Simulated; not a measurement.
Reactions of ClH$_{5}$Si$_{2}$ (`[SiH3][SiH2]Cl`).

Calculated with an electronic-structure code (gas phase, PBE0-D4/def2-TZVP geometries, no zero-point term in ΔE). CCSD(T)/CBS adds triple-zeta CCSD(T) − MP2 to the extrapolated MP2 energy (def2 sets, frozen cores). This one scheme is used for every species. DFT in def2-TZVPP. For Ge, Se outer-core shells are correlated without core-valence functions, which leaves a few kJ/mol of doubt a bond. Scalar relativity is left out up to krypton. Each species was taken in one conformer, which may not be the lowest. Close contacts that the SMILES don't draw, and that count in the energies: H···Al 1.90 Å in `C[Si]1([SiH3])[BH][AlH]1`.

```csv
reaction,PBE0-D4 (kJ/mol),ωB97M-V (kJ/mol),HF/CBS(def2) (kJ/mol)
`[SiH3][SiH2]Cl` + `COCOC=O` → `O=C[SiH]([SiH3])Cl` + `COCO`,52,51,63
`[SiH3][SiH2]Cl` + `OC(O)=[Se]` → `OC(=[Se])O[SiH3]` + `[SiH3]Cl`,-65,-85,-98
`[SiH3][SiH2]Cl` + `N=CCl` → `[SiH3]/N=C/Cl` + `[SiH3]Cl`,-33,-48,-63
`[SiH3][SiH2]Cl` + `[NH2][GeH2][Cl]` → `Cl[SiH2][NH][GeH2][Cl]` + SiH₄,-57,-75,-84
`[SiH3][SiH2]Cl` + `OB(Cl)CF` → `FCB(Cl)O[SiH3]` + `[SiH3]Cl`,-80,-101,-127
`[SiH3][SiH2]Cl` + `N[Si]F` → `N[SiH]([SiH3])Cl` + `F[SiH]`,83,81,78
`[SiH3][SiH2]Cl` + `[OH][GeH]([F])[SH]` → `[OH][GeH]([SiH3])[SH]` + `F[SiH2]Cl`,-78,-85,-83
`[SiH3][SiH2]Cl` + `C[SiH]1[BH][AlH]1` → `C[Si]1([SiH3])[BH][AlH]1` + `[SiH3]Cl`,-55,-49,-43
`[SiH3][SiH2]Cl` + `[SiH3]NB[SeH]` → `[SiH3]N[SiH2][SiH2]Cl` + `B[SeH]`,66,63,65
`[SiH3][SiH2]Cl` + `C#CC=S` → `[SiH3]C#CC=S` + `[SiH3]Cl`,-30,-41,-52
```

(1) Give the CCSD(T)/CBS values in the same order. (An estimate is asked.)

Largest T1 diagnostic: 0.016, for `C#CC=S`.

Answers

(1) Computed: 45, -85, -45, -72, -100, 80, -88, -53, 61, -40 kJ/mol.

Wall times of runs on species here (3 to 13 atoms): PBE0-D4/def2-TZVPP single point (27 runs), 0.4 to 10 s each on 2 to 4 threads, plus one NVIDIA H100 GPU for one of the runs; PBE0-D4/def2-TZVP vibrational analysis (20 runs), 3.7 s to 4 min each on 2 to 4 threads. They ran on various AMD EPYC, Arm Neoverse and Intel Xeon processors (where recorded). Some hosts and some GPUs were shared, and the program was a development build.
